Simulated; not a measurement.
Reaction: H3BPO (SMILES [O]BP, doublet) → H3BPO (SMILES B(O)[PH], doublet)
Each species at its own B3LYP-D3(BJ)/def2-TZVP minimum, one conformer.

Total energies in hartree. UHF or UKS for unpaired electrons; spin-orbit terms are left out. Correlated methods leave the cores frozen. No relativity. The UHF reference of H3BOP ([O]BP, doublet) is spin-contaminated (<S^2> up to 0.05 over the pure value in the sets run).

| species | HF/cc-pV(T+d)Z | CCSD(T)/cc-pV(T+d)Z | HF/cc-pV(Q+d)Z | CCSD(T)/cc-pV(Q+d)Z | CCSD(T)/cc-pV(D+d)Z | CCSDT(Q)/cc-pV(D+d)Z |
|---|---|---|---|---|---|---|
| 1: H3BPO (SMILES [O]BP, doublet) | -442.07803 | -442.60593 | -442.08891 | -442.64932 | -442.46275 | -442.46640 |
| 2: H3BPO (SMILES OB[PH], doublet) | -442.10987 | -442.63114 | -442.12081 | -442.67455 | -442.48331 | -442.48535 |

Question: Work out the isomerisation energy (electronic) in kcal/mol: take Hartree-Fock from cc-pV(Q+d)Z, extrapolate the CCSD(T) correlation energy as X^-3 (X = 3, 4), and add CCSDT(Q) - CCSD(T) in cc-pV(D+d)Z. 1 hartree = 627.51 kcal/mol.

Answer: 
Species 1: correlation (64·(-0.56041) - 27·(-0.52790))/37 = -0.58413; step -0.00365; E1 = -442.08891 + (-0.58413) + (-0.00365) = -442.67669
Species 2: correlation (64·(-0.55374) - 27·(-0.52127))/37 = -0.57743; step -0.00204; E2 = -442.12081 + (-0.57743) + (-0.00204) = -442.70028
-1·E1 +1·E2 = -0.02359 hartree = -14.8 kcal/mol.
